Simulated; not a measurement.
Values are calculated unless marked as measured or tabulated.
Species: Es. Configuration: [Rn] 5f11.5 7s1.5 (fractional occupations, a model configuration). Level of theory: scalar-relativistic Kohn-Sham, PBE, spin-unpolarised, spherical densities, finite nucleus; Fermi nuclear charge, rms radius 5.85 fm (estimated from 0.836 A^(1/3) + 0.57 fm) (a radial shooting solver on a logarithmic mesh with Libxc functionals).

Normalised radial functions P(r) = r R(r), r in bohr:

```
   r/bohr * 5p, o 5d, + 6p (the largest magnitude, 1.5, reaches the edge; | marks zero, & curves that meet)
0.0007001                             &
0.0009719                             &
 0.001338                             &
 0.001858                             &
 0.002559                             &*
 0.003524                             &*
 0.004892                             o+*
 0.006736                             o+*
 0.009352                             o+  *
  0.01288                             |o+  *
  0.01788                             |o +   *
  0.02462                             | o+    *
   0.0339                             |  +o  *
  0.04707                             |+ *   o
  0.06481                         * + |        o
  0.08998                  *      +   |        o
   0.1239                     *    +  |   o
   0.1706                       o     | +  *
   0.2369               o             |     +         *
   0.3262                     o       | +    *
   0.4528             *        +      |         o
   0.6236  *                   +      |                      o
   0.8588           *                 |   +                o
    1.192                       *     |         o    +
    1.642                            *|  o            +
    2.279                             &         +
    3.139                             &   +
    4.357                             &+
        6                             &
    8.263                             &
    11.47                             &
```

5p: eigenvalue -269.36 eV, 3 radial nodes at r = 0.0541, 0.154, 0.362 bohr, <r> = 0.655 bohr, 90 % of the charge inside 0.930 bohr. 5d: eigenvalue -128.77 eV, 2 radial nodes at r = 0.141, 0.379 bohr, <r> = 0.758 bohr, 90 % of the charge inside 1.10 bohr. 6p: eigenvalue -22.743 eV, 4 radial nodes at r = 0.0539, 0.153, 0.348, 0.775 bohr, <r> = 1.65 bohr, 90 % of the charge inside 2.42 bohr.

Time and hardware: the run behind this took 0.19 s of wall time on one thread (processor not recorded).
